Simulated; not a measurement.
Saddle point of C₃H₇AlCl₂, singlet (CH₃AlCl₂ ([CH3][Al]([Cl])[Cl]) + C₂H₄ (C=C) → C₃H₇AlCl₂ ([CH3][CH2][CH2][Al]([Cl])[Cl]); bonds formed: Al1–C5, C2–C6; bonds broken: Al1–C2), PBE0-D4/def2-TZVP structure:

| atom | x (Å) | y (Å) | z (Å) |
| --- | --- | --- | --- |
| Al1 | -0.6275 | -0.8893 | -0.3957 |
| C2 | 0.6675 | -0.5267 | 1.2039 |
| Cl3 | 0.3161 | -2.4589 | -1.4376 |
| Cl4 | -2.5502 | -1.1808 | 0.4233 |
| C5 | -0.4409 | 0.9037 | -1.2903 |
| C6 | 0.2836 | 1.1337 | -0.0862 |
| H7 | 1.7017 | -0.7574 | 0.9564 |
| H8 | 0.6027 | 0.1438 | 2.0555 |
| H9 | 0.1889 | -1.4657 | 1.5453 |
| H10 | -1.4225 | 1.3580 | -1.3697 |
| H11 | 0.1279 | 0.8141 | -2.2093 |
| H12 | 1.3594 | 1.2513 | -0.1091 |
| H13 | -0.2066 | 1.6741 | 0.7137 |

Energies are electronic, without zero-point energy. Barriers and step energies count from the start structure reached by relaxing down the imaginary mode; all methods use the PBE0-D4 structures, on which another method's saddle can fall below an end. Basis: def2-TZVPP, with def2-QZVPP for the basis limit; cores frozen in the correlated methods. B3LYP uses VWN-RPA correlation. Extrapolation: Hartree–Fock as exp(−7.88 √X), correlation as X^−2.97.

| method | barrier (eV) | step energy (eV) |
| --- | --- | --- |
| SPW92 | 0.773 | -0.752 |
| PBE-D4 | ? | -0.554 |
| BLYP-D4 | 1.194 | -0.393 |
| r2SCAN-D4 | 1.016 | -0.513 |
| B97M-V | 1.112 | -0.557 |
| PBE0-D4 | 1.082 | -0.617 |
| B3LYP-D4 | ? | -0.466 |
| r2SCAN0-D4 | 1.102 | -0.577 |
| BHLYP-D4 | 1.370 | -0.518 |
| CAM-B3LYP-D4 | ? | -0.553 |
| wB97X-V | 1.233 | -0.596 |
| wB97M-V | 1.256 | -0.498 |
| B2PLYP | 1.255 | -0.530 |
| PBE-QIDH | 1.155 | -0.657 |
| RPA on PBE | 1.213 | -0.527 |
| HF | 1.699 | -0.481 |
| MP2 | 1.242 | -0.571 |
| CCSD | 1.360 | -0.545 |
| CCSD(T) | 1.279 | -0.514 |

(1) Fill in the withheld barriers. (To be estimated.)

T1 diagnostic: at most 0.013.

Results:

(1) Computed: B3LYP-D4 1.250; PBE-D4 0.990; CAM-B3LYP-D4 1.282 eV. Each is the energy of the saddle less that of the start structure, by the same method.

For comparison, the barrier by CCSD(T) at an estimated basis limit (MP2 extrapolated from triple and quadruple zeta, plus CCSD(T) − MP2 in triple zeta) is 1.283 eV.

Labels in which every atom is bracketed show which atoms are joined, not bond orders.

For scale, one of the runs: CCSD(T)/def2-TZVPP, 317 basis functions, launched by `dft run in.yaml --threads 8 --pin off --events-out ev --progress --plain --max-ram 19148MiB`. Hardware: 8 CPU threads of an Intel Xeon, shared host. Wall time 7.1 min; peak host memory 11 GiB.
